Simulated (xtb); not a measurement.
Species: C$_{3}$H$_{2}$O, SMILES `O=c1cc1` (charge 0, multiplicity 1).

**Question.** Give a relaxed geometry from GFN2-xTB (xtb).

**Answer.** The end point of the relaxation of cyclopropenone, a rigid planar molecule (the atoms follow the SMILES, hydrogens last).
Cartesian coordinates (Å) in one orientation:
```xyz
6

O      2.012    -0.324    -0.036
C      0.837    -0.135    -0.015
C     -0.515    -0.598     0.064
C     -0.303     0.730    -0.049
H     -1.259    -1.358     0.147
H     -0.773     1.686    -0.111
```
